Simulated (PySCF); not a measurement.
C₂H₇BeN (SMILES C[CH2][Be][NH2]), singlet, geometry from GFN2-xTB (such geometries of metal compounds can be far from the true shape).

Input for PySCF:
```python
from pyscf import gto, scf, dft, tdscf

mol = gto.Mole()
mol.atom = '''
    Be   -0.11578402    0.32485051    0.76229318
    C     0.76541758   -0.81983011   -0.20003131
    C     0.31125638   -0.74610291   -1.66763131
    H     0.64004237   -1.86051354    0.11172822
    H     1.84975495   -0.67983868   -0.20315391
    H     0.49114235    0.24308465   -2.08416703
    H    -0.75243229   -0.95647560   -1.76028290
    H     0.84911340   -1.46988633   -2.28336868
    N    -0.93417306    1.33411449    1.52890858
    H    -0.94617013    1.48254113    2.52499260
    H    -1.58914693    1.99848307    1.14869471
'''
mol.basis = 'cc-pvdz'
mol.verbose = 4
mol.build()

mf = dft.RKS(mol)
mf.xc = 'bhandhlyp'
mf.kernel()
td = mf.TDDFT()
td.nstates = 5
td.kernel()
td.analyze()
```

Task: What is the computed lowest excitation energy found (BHANDHLYP/cc-pVDZ, TDDFT run with PySCF)?

Result: 6.39 eV

Task: Estimate the HOMO-LUMO gap that BHANDHLYP/cc-pVDZ, TDDFT returns for this input.

Result: 9.69 eV

Task: Estimate the total energy that BHANDHLYP/cc-pVDZ, TDDFT returns for this input.

Result: -149.8733 Eh

Task: Estimate the HOMO energy that BHANDHLYP/cc-pVDZ, TDDFT returns for this input.

Result: -8.35 eV

Task: What nuclear repulsion energy does BHANDHLYP/cc-pVDZ, TDDFT give?

Result: 92.9165 Eh

Task: What excitation energies found does BHANDHLYP/cc-pVDZ, TDDFT give?

Result: 6.39, 6.78, 7.10, 7.70, 8.13 eV

Task: Roughly what does it cost on one core?

Result: about 4 core-minutes (a rough figure).
